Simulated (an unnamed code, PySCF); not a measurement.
System: C₃H₂O, charge 0, multiplicity 1. SMILES: C=C=C=O
Geometry: optimised at B3LYP-D3(BJ)/def2-TZVP (unnamed code).

Harmonic wavenumbers (cm⁻¹) at B3LYP/6-31G* (unnamed code, at its own minimum) and at B3LYP-D3(BJ)/def2-TZVP (PySCF, at the structure above). 6-31G* holds six Cartesian d functions. Modes are numbered in rising order, 12 in all, and paired by that order; shown are modes over 250 cm⁻¹ that lie over 6 % from every other mode at both levels, one of each degenerate set, at most eight drawn at random. The second level is harmonic too, so this factor is not the one that brings values to measured fundamentals.

```
mode  B3LYP/6-31G* (x)  B3LYP-D3(BJ)/def2-TZVP (y)
----  ----------------  --------------------------
2                  265                         266
3                  478                         501
5                  955                         950
8                 1510                        1490
9                 1784                        1768
10                2253                        2230
```

Problem. Fit one scale factor, y = λ·x, by least squares, and use it for mode 4, which lies at 689 cm⁻¹ at B3LYP/6-31G*.

Solution. λ = Σxy/Σx² = 11645420/11749499 = 0.9911; the rows scatter about it by 12 cm⁻¹ (root mean square). Prediction for mode 4: 683 cm⁻¹. The wavenumber at B3LYP-D3(BJ)/def2-TZVP is 697 cm⁻¹, so the fit misses by -14 cm⁻¹, against -8 cm⁻¹ without it. The fit is meant for this molecule alone.
